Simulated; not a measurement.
The same redistribution along the group F, Cl, Br.

Isolated molecules relaxed with PBE0-D4/def2-TZVP; ΔE leaves out vibrations. CCSD(T)/CBS adds triple-zeta CCSD(T) − MP2 to the extrapolated MP2 energy (def2 sets, frozen cores). DFT in def2-TZVPP. B3LYP here is the variant with VWN-RPA as its local correlation; programs differ in this. Elements past krypton have def2 core potentials. For Br, In outer-core shells are correlated without core-valence functions, which leaves a few kJ/mol of doubt a bond. Scalar relativity is left out up to krypton. One conformer a species, not always the lowest. Close contacts that the SMILES don't draw, and that count in the energies: Cl···B 2.22 Å in `B[SiH2]CCl`; Br···In 3.07 Å in `[CH3][InH][CH2]Br`.

| reaction | CCSD(T)/CBS(def2) (kcal/mol) |
| --- | --- |
| `[CH3][InH][CH2]F` + `B[SiH2]C` → `[CH3][InH][CH3]` + `B[SiH2]CF` | 0.5 |
| `[CH3][InH][CH2]Cl` + `B[SiH2]C` → `[CH3][InH][CH3]` + `B[SiH2]CCl` | ? |
| `[CH3][InH][CH2]Br` + `B[SiH2]C` → `[CH3][InH][CH3]` + `B[SiH2]CBr` | 3.6 |

(1) Fill in the missing values. (Estimate.)

Largest T1 diagnostic: 0.012, for `[CH3][InH][CH2]F`.

Results:

(1) The program gave: `[CH3][InH][CH2]Cl` + `B[SiH2]C` → `[CH3][InH][CH3]` + `B[SiH2]CCl`: +1.9 kcal/mol.

Wall times of runs on species here (10 atoms): PBE0-D4/def2-TZVPP single point (8 runs), 1.6 to 4.1 s each; CCSD(T)/def2-TZVPP single point (8 runs), 32 s to 4.2 min each. They ran on 2 to 4 threads of various Arm Neoverse and Intel Xeon processors (where recorded). Some hosts were shared, so the times are rough. The program was a development build.
